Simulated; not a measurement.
Task: Valence configurations of the polonium ion Po3+. Calculated with a radial shooting solver on a logarithmic mesh with Libxc functionals: scalar-relativistic Kohn-Sham, r2SCAN, spin-polarised, spherical densities, finite nucleus; open shells are filled with parallel spins first (spin-orbit coupling, left out, can overturn this in heavy ions); meta-GGA in the generalised Kohn-Sham scheme; Fermi nuclear charge, rms radius 5.5628 fm. Order these by energy: [Xe] 4f13.5 5d9.5 6s2 6p2; [Xe] 4f12 5d10 6s2 6p3; [Hg] 6p1; [Xe] 4f14 5d9 6s2 6p2; [Xe] 4f13.5 5d10 6s2 6p1.5; [Xe] 4f14 5d10 6s1 6p2; [Xe] 4f13 5d10 6s2 6p2.

Result: From the lowest, in eV above it: [Hg] 6p1 0.000; [Xe] 4f14 5d10 6s1 6p2 11.322; [Xe] 4f14 5d9 6s2 6p2 33.321; [Xe] 4f13.5 5d10 6s2 6p1.5 89.105; [Xe] 4f13.5 5d9.5 6s2 6p2 106.64; [Xe] 4f13 5d10 6s2 6p2 182.70; [Xe] 4f12 5d10 6s2 6p3 383.69. NIST lists [Hg] 6p1 as the ground configuration; this level of theory agrees among the configurations tried. The energies are those of spherical high-spin densities, not of single terms.

Timing: 7 timed runs behind this needed 0.35 s of wall time each, on one thread (processor not recorded).
